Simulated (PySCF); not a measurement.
Job file and geometry (Å, from PBE0-D3(BJ)/def2-SVP) of an NMR shielding run on SMILES [H][In]([H])([H])<-[N](CC)(CC)CC, C6H18InN, GIAO PBE0/pcSseg-1 In:def2-TZVP NMR shielding, core potentials past Kr, else non-relativistic, gas phase in PySCF; density fitting, a coarse starting grid and PySCF grid level 2 are the driver's defaults:

```
$ OMP_NUM_THREADS=1 python probes_run.py task.json out

{"job": {"kind": "nmr", "xc": "PBE0", "basis": {"default": "pcSseg-1", "In": "def2-TZVP"}}, "charge": 0, "multiplicity": 1}
In     0.168928     0.103658    -2.520264
N      0.155577     0.053708    -0.096588
C     -1.031009    -0.679451     0.379269
C     -2.355588    -0.037948     0.019503
C      0.156779     1.478149     0.295775
C      0.091481     1.775045     1.786052
C      1.398758    -0.599910     0.354503
C      1.586523    -2.029751    -0.112659
H     -0.962488    -0.824084     1.475862
H     -0.990793    -1.680607    -0.071809
H     -2.524067     0.914590     0.542576
H     -3.173324    -0.717361     0.299813
H     -2.429951     0.149006    -1.062452
H      1.069382     1.919102    -0.136119
H     -0.681277     1.966319    -0.221438
H      0.950705     1.370039     2.340111
H     -0.827252     1.385172     2.249552
H      0.093431     2.864996     1.933877
H      1.450606    -0.570134     1.459555
H      2.229356     0.015324    -0.025126
H      0.854753    -2.721581     0.328202
H      2.585531    -2.374241     0.192036
H      1.523127    -2.112043    -1.207596
H      1.898385     0.296785    -2.666546
H     -0.830180     1.519031    -2.739963
H     -0.548823    -1.457883    -2.826166
```

Task: Write the output of this run.

Result: 
```
coarse grid: 88784 points
cycle   1  E = -482.7672373643  dE = -3.127e+01  |g| = 2.243e+00  |ddm| = 4.588e+01
cycle   2  E = -463.4729190231  dE =  1.929e+01  |g| = 8.874e+00  |ddm| = 2.204e+01
cycle   3  E = -483.8652965835  dE = -2.039e+01  |g| = 5.619e-01  |ddm| = 2.071e+01
cycle   4  E = -483.8902630292  dE = -2.497e-02  |g| = 4.111e-01  |ddm| = 7.798e-01
cycle   5  E = -483.9262825915  dE = -3.602e-02  |g| = 8.925e-02  |ddm| = 3.551e-01
cycle   6  E = -483.9278719982  dE = -1.589e-03  |g| = 3.447e-02  |ddm| = 1.104e-01
cycle   7  E = -483.9281362342  dE = -2.642e-04  |g| = 6.983e-03  |ddm| = 4.163e-02
cycle   8  E = -483.9281476261  dE = -1.139e-05  |g| = 1.867e-03  |ddm| = 8.394e-03
cycle   9  E = -483.9281484144  dE = -7.883e-07  |g| = 4.187e-04  |ddm| = 1.938e-03
final grid: 188984 points
cycle  10  E = -483.9281683997  dE = -2.083e-07  |g| = 5.026e-04  |ddm| = 3.476e-03
cycle  11  E = -483.9281683734  dE =  2.625e-08  |g| = 6.057e-04  |ddm| = 9.907e-04
cycle  12  E = -483.9281684597  dE = -8.629e-08  |g| = 6.470e-05  |ddm| = 5.412e-04
cycle  13  E = -483.9281684605  dE = -8.170e-10  |g| = 1.680e-05  |ddm| = 6.673e-05
converged SCF energy = -483.9281684605

GIAO shielding tensors (ppm)
atom      isotropic    diamagn.    paramagn.     s11        s22        s33       span
  0 In         nan         nan         nan        nan        nan        nan        nan
  1 N      198.294     321.816    -123.522    178.399    190.228    226.255     47.857
  2 C      139.909     250.956    -111.047    112.754    138.512    168.462     55.708
  3 C      170.588     249.668     -79.080    157.855    171.343    182.567     24.712
  4 C      135.405     250.681    -115.276    108.899    129.489    167.828     58.929
  5 C      179.343     247.622     -68.279    174.073    177.673    186.282     12.209
  6 C      132.312     249.952    -117.640    109.601    117.993    169.343     59.742
  7 C      170.083     249.264     -79.181    157.144    171.482    181.623     24.479
  8 H       29.345      34.246      -4.901     25.737     27.432     34.865      9.128
  9 H       28.393      34.791      -6.398     23.372     29.333     32.476      9.104
 10 H       30.111      31.639      -1.528     25.224     29.486     35.623     10.399
 11 H       30.165      28.906       1.259     25.551     26.514     38.430     12.879
 12 H       29.701      31.534      -1.833     23.576     31.036     34.491     10.916
 13 H       28.771      33.806      -5.035     22.285     30.906     33.123     10.838
 14 H       27.997      34.476      -6.479     22.806     29.446     31.738      8.932
 15 H       30.133      30.689      -0.555     24.144     29.814     36.443     12.299
 16 H       30.395      31.079      -0.684     24.806     30.362     36.017     11.211
 17 H       30.654      28.034       2.620     25.908     27.209     38.847     12.939
 18 H       28.818      33.839      -5.022     22.097     30.454     33.901     11.805
 19 H       28.712      33.891      -5.178     25.326     26.951     33.860      8.534
 20 H       30.100      31.334      -1.234     25.298     29.211     35.790     10.493
 21 H       30.244      28.379       1.865     25.612     26.687     38.433     12.821
 22 H       29.537      31.139      -1.603     23.296     31.365     33.949     10.653
 23 H       26.369      30.090      -3.721     18.217     22.701     38.191     19.974
 24 H       26.264      29.979      -3.716     18.013     22.811     37.966     19.953
 25 H       26.166      30.008      -3.842     18.254     22.282     37.963     19.708
```

Task: Turn these shieldings into chemical shifts. Chemical shifts δ = σref − σ; $^{15}$N (σ = 265.67 ppm) against NH3; $^{13}$C (σ = 184.41 ppm) and $^{1}$H (σ = 31.27 ppm) against TMS, all at this level.

Result: Averaging equivalent atoms: N 1: 67.4; C 2/4/6: 48.5; C 3/5/7: 11.1; H 23/24/25: 5.00; H 8/9/13/14/18/19: 2.59; H 10/11/12/15/16/17/20/21/22: 1.15 ppm. No reference was computed at this level for In. Experimental scales use liquid or dissolved standards, which lie at an offset from isolated NH3 (liquid NH3: subtract about 20 ppm).

In is described by an effective core potential, so it has no shielding of its own here; spin–orbit effects on the atoms bonded to it, which can be large, are absent, and the values of these neighbours are rough.

Size and cost of the density-fitted run: 259 basis functions, 81 s wall time on 1 thread of an Arm Neoverse V1, shared host; peak memory 1.4 GiB.
